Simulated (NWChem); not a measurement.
```csv
,SMILES,formula,geometry optimised at
A,[Zr](=[S])([Cl])[F],ZrSClF,PBE0/def2-SVP
B,[SiH3][Cd][SiH3],CdSi2H6,PBE0/def2-SVP
C,[Cl][Sn][Br],"SnBrCl, singlet",PBE0/def2-SVP
D,[OH][Mo](=[S])(=[S])[SH],MoH2S3O,PBE0/def2-SVP
```

Question: Rank by dipole moment, lowest first, as NWChem gives it at Hartree-Fock/STO-3G, non-relativistic. Flexible species stand in one conformer each, which need not be the lowest.

Answer: B (0.00 D), D (1.88 D), C (3.35 D), A (4.39 D)
